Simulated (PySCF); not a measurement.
**A series of derivatives of [GaH3-][O+]1CCCC1**

Parent skeleton `[GaH3-:1][O+:2]1[CH2:3][CH2:4][CH2:5][CH2:6]1`; one hydrogen on atom 4 is replaced by X. Hydrogens on one atom are averaged.

- PBE0/pcSseg-1 with gauge-including orbitals
- structure optimised with PBE0-D3(BJ)/def2-SVP
- code: PySCF 2.14.0 with density-fitted response routines
- no relativistic terms, fast rotation and ring inversion assumed for equivalent nuclei, no solvent model, single conformer

Scale: ⁷¹Ga against GaH4-; ¹⁷O against H2O; ¹³C, ¹H against TMS (reference shieldings calculated alike).

Parent (X = H): Ga1 262.3, O2 35.8, C3 72.9, C4 28.6, C5 28.6, C6 72.9, H(Ga1) 4.61, H(C3) 3.81, H(C4) 1.81 ppm. Effects are Δδ = δ(X) − δ(H), positive for deshielding.

(1) Order these by the shift of H(Ga1), most shielded first.
A. X = CH3
B. X = BF2
C. X = COO-

(2) Order these by the shift of O2, most shielded first.
A. X = CH2F
B. X = CH3
C. X = COO-
D. X = BF2

Results:

(1) C (-0.34 ppm), B (-0.18 ppm), A (+0.12 ppm).

(2) A (-3.3 ppm), C (+0.1 ppm), B (+21.1 ppm), D (+29.8 ppm).

Experimental scales use liquid or dissolved standards, which lie at an offset from isolated H2O (liquid H2O: subtract about 36 ppm).

Cost: 5 timed runs behind this (PBE0/pcSseg-1 NMR shielding; inputs of 17 to 20 atoms) took 42 s to 1.8 min of wall time each (median 53 s), on one thread of various Arm Neoverse and Intel Xeon processors. The hosts were shared with other jobs.
